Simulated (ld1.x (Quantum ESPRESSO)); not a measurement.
## Ac (Z = 89) PAW: all-electron and pseudo phase curves

```
Element                 : actinium (Ac)
Generator               : ld1.x (Quantum ESPRESSO) 7.5
Type                    : PAW
Functional              : LDA (PZ)
Relativity              : fully relativistic
Frozen core             : [Xe] 4f14 5d10
Valence charge          : 11
Reference configuration : 5f0 6s2 6p6 6d1 7s0 7p0 (charge +2)
Partial waves           : 6s (bound): rcut 2.10, rcutus 2.30 bohr; 7s (bound, empty): rcut 2.10, rcutus 2.30 bohr; 6p (bound): rcut 2.45, rcutus 3.20 bohr; 7p (bound, empty): rcut 2.45, rcutus 3.20 bohr; 6d (bound): rcut 2.85, rcutus 3.65 bohr; 6d channel at 3.2 Ry: rcut 2.85, rcutus 3.65 bohr; 5f (bound, empty): rcut 2.25, rcutus 2.40 bohr; 5f channel at -0.55 Ry: rcut 2.25, rcutus 2.40 bohr
Local potential         : all-electron potential smoothed inside 2.85 bohr (lloc = -1)
Core correction         : a·sin(br)/r model core, default radius (ld1.x builds one for every PAW set, though the input has nlcc=.false.)
Augmentation charge     : BESSEL, radius 1.90 bohr
```

Open shells are filled in proportion to 2j + 1 (rel_dist='average').

The phase is arctan(r·u′/u) with u = r·R(r), unwrapped; energies in Ry, scanned from -6 to 5 Ry. A pole is an energy at which the radial function vanishes at the test radius. The pseudo phase is shifted by a multiple of π to meet the all-electron one at the reference energy, and phase errors are pseudo minus all-electron; the curves can meet again beyond the range given. Levels narrower than the energy grid can be missing from the lists of poles.

Question: For each channel, where are the poles, and over which energies does the pseudopotential scatter like the atom?

Answer:

```csv
channel,radius (bohr),reference energy (Ry),"poles, all-electron","poles, pseudo",unbroken range about the reference energy with phases within 0.05 rad,phase error 1 Ry above the reference energy (rad)
s,3.93,-1.04,"-3.90, -0.08, 4.38","-3.90, -1.55, -0.20, 2.75",-1.3 to 0.2,-0.035
p1/2,3.93,-0.78,"-2.75, 0.62","-2.75, -2.43, 0.54",-2.4 to 1.8,-0.010
p3/2,3.93,-0.69,"-2.21, 1.09","-2.21, 1.13",below 2.5,+0.002
d3/2,3.93,-1.02,"-0.69, 2.59","-0.69, 2.58",below 0.3,-0.015
d5/2,3.93,-0.98,"-0.61, 2.72","-0.62, 2.71",below 0.4,-0.015
f5/2,3.93,-0.92,"-0.86, 1.41","-0.86, 1.41",below 2.7,+0.000
f7/2,3.93,-0.88,"-0.82, 1.44","-0.82, 1.45",below 2.8,+0.001
```

The ghost test of this file was not conclusive.

Phases in the s channel:

| E (Ry) | all-electron | pseudo |
| --- | --- | --- |
| -6.00 | 1.452 | 4.593 |
| -5.48 | 1.444 | 4.585 |
| -4.96 | 1.434 | 4.576 |
| -4.44 | 1.421 | 4.562 |
| -3.92 | 1.143 | 4.286 |
| -3.40 | -1.747 | 1.395 |
| -2.88 | -1.779 | 1.363 |
| -2.36 | -1.833 | 1.313 |
| -1.84 | -1.955 | 1.209 |
| -1.32 | -2.562 | -2.612 |
| -0.80 | -4.378 | -4.387 |
| -0.28 | -4.665 | -4.689 |
| 0.24 | -4.771 | -4.827 |
| 0.76 | -4.860 | -5.082 |
| 1.28 | -5.011 | -7.192 |
| 1.80 | -5.710 | -7.705 |
| 2.32 | -7.409 | -7.808 |
| 2.84 | -7.682 | -7.862 |
| 3.36 | -7.771 | -7.904 |
| 3.88 | -7.820 | -7.949 |
| 4.40 | -7.855 | -8.013 |
| 4.92 | -7.886 | -8.143 |

The calculation behind this took 2.5 s (wall time) on one thread (processor not recorded).
